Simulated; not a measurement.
Species: C3H11GaO, net charge 0, singlet state. 
Geometry from a B3LYP-D3(BJ)/def2-TZVP optimisation:
```
Ga
C 1 1.9911
H 2 1.0915 1 111.42
H 2 1.0915 3 108.40 1 122.96
H 2 1.0933 3 107.56 4 116.02
C 1 2.0028 2 119.38 3 -39.17
H 6 1.0930 1 112.26 2 164.72
H 6 1.0932 7 108.60 1 124.17
H 6 1.0932 7 106.97 8 114.93
C 1 2.0028 2 119.38 3 160.38
H 10 1.0930 1 112.26 2 -164.72
H 10 1.0932 11 108.60 1 -124.17
H 10 1.0932 11 106.97 12 -114.93
O 1 2.2902 2 99.13 3 60.60
H 14 0.9653 1 107.79 2 122.67
H 14 0.9653 15 106.56 1 -115.48
```

Total electronic energies in hartree. Cores are frozen in the correlated levels unless marked. No spin-orbit coupling. The frozen core is the preceding noble-gas configuration, with the filled d and f shells of earlier blocks. No relativistic terms. CBS marks a two-point X^-3 extrapolation of the correlation energy; Hartree-Fock from the larger set.

```tsv
level	program	energy (Eh)
HF/6-31G	unnamed code	-2117.73918
RI-HF/cc-pVTZ	unnamed code	-2118.24509
revPBE/def2-TZVPD	unnamed code	-2120.91087
r2SCAN/def2-TZVPD	unnamed code	-2120.99123
PBE0-D3(BJ)/def2-TZVPD	unnamed code + dftd3	___
BHLYP-D3(BJ)/def2-TZVPD	unnamed code + dftd3	-2120.98439
r2SCAN0/def2-TZVPD	unnamed code	-2120.94534
LC-wPBE/def2-TZVPD	unnamed code	-2120.76113
RPA@PBE/cc-pVQZ	unnamed code	-2119.80861
MP2/CBS(cc-pVTZ,cc-pVQZ)	unnamed code	-2119.2567
RI-MP2/aug-cc-pVQZ	unnamed code	-2119.22101
SCS-MP2/6-31G	unnamed code	-2118.19520
CCSD/6-31G	unnamed code	-2118.24126
CCSD/aug-cc-pVDZ	unnamed code	-2118.94680
CCSD(T)/CBS(cc-pVTZ,cc-pVQZ)	unnamed code	-2119.3332
```

Task: Fill in the missing entries.

Result: 
- PBE0-D3(BJ)/def2-TZVPD, energy (Eh): -2120.63874
